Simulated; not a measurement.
The germanium ion Ge3+, 29 electrons, occupied as [Ar] 3d10 4s1. All-electron calculation, scalar-relativistic Kohn-Sham, r2SCAN, spin-polarised, spherical densities, finite nucleus; open shells are filled with parallel spins first; meta-GGA in the generalised Kohn-Sham scheme; Fermi nuclear charge, rms radius 4.0742 fm. Program: a radial shooting solver on a logarithmic mesh with Libxc functionals.

X-ray form factor f0, the Fourier transform of the density (f0(0) = 29):

sin(theta)/lambda (1/angstrom)  f0 (electrons)
0.05                                    28.734
0.1                                     27.975
0.15                                    26.827
0.2                                     25.420
0.25                                    23.869
0.3                                     22.264
0.4                                     19.110
0.5                                     16.232
0.6                                     13.759
0.8                                     10.151
1                                        8.036
1.25                                     6.617
1.5                                      5.769
2                                        4.436

The run behind this took 0.22 s of wall time on one thread (processor not recorded).
